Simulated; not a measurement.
```yaml
crystal:
  periodic: [false, false, false]
  atoms:
    - {symbol: Mg, position_ang: [-0.015126, -0.002512, -0.000891]}
    - {symbol: O, position_ang: [0.050692, -0.997140, 1.715261]}
    - {symbol: C, position_ang: [0.115172, -1.767596, 3.051456]}
    - {symbol: H, position_ang: [-0.986567, -2.247990, 3.367953]}
    - {symbol: H, position_ang: [0.471998, -1.040155, 3.994001]}
    - {symbol: H, position_ang: [0.918674, -2.714837, 3.006780]}
    - {symbol: O, position_ang: [-0.077012, 0.992593, -1.716915]}
    - {symbol: C, position_ang: [-0.111595, 1.768198, -3.051238]}
    - {symbol: H, position_ang: [-1.271845, 2.040676, -3.403880]}
    - {symbol: H, position_ang: [0.402230, 1.122666, -3.980834]}
    - {symbol: H, position_ang: [0.503389, 2.846087, -2.981705]}
basis:
  gaussian: {orbitals: def2-mTZVPP}
total_charge: 1
magnetization: {spin_polarized: true, initial_magnetization: 1}
hamiltonian: {xc: {name: RPBE}, dispersion: d3bjatm}
scf: {omitted_lower_state_checks: [starts]}
```

```sh
$ dft run in.yaml --threads 4 --pin off --events-out ev --progress --plain --max-ram 3916MiB
```

It prints (some lines left out):

```
Functional definition: RPBE
1203 factors; their error is unknown
mean field evaluation 1: about -11674.7712 eV, gradient 8.5e1 eV
mean field evaluation 2: about -11452.5795 eV, gradient 1.8e2 eV
mean field evaluation 4: about -11658.7433 eV, gradient 7.9e1 eV
mean field evaluation 8: about -11699.9048 eV, gradient 1.9e1 eV
mean field evaluation 16: about -11702.2973 eV, gradient 8.2e0 eV
mean field evaluation 32: about -11702.6538 eV, gradient 1.7e-4 eV
mean field -11702.65375482 eV, -430.0645931460 hartree, gradient 2.9e-6 eV, S^2 0.753423; 0 other end points of the search recorded, 0 dependent functions left out
reference -11702.65380307 eV, -430.0645949193 hartree; 23, 22 occupied and 107, 108 virtual orbitals, 1203 factors
Total energy: -11703.35052970 eV, -430.0901991506 hartree
Checks for a lower state left out: starts
```

Run time 13 s (4 threads of Arm Neoverse V1 on a shared host).
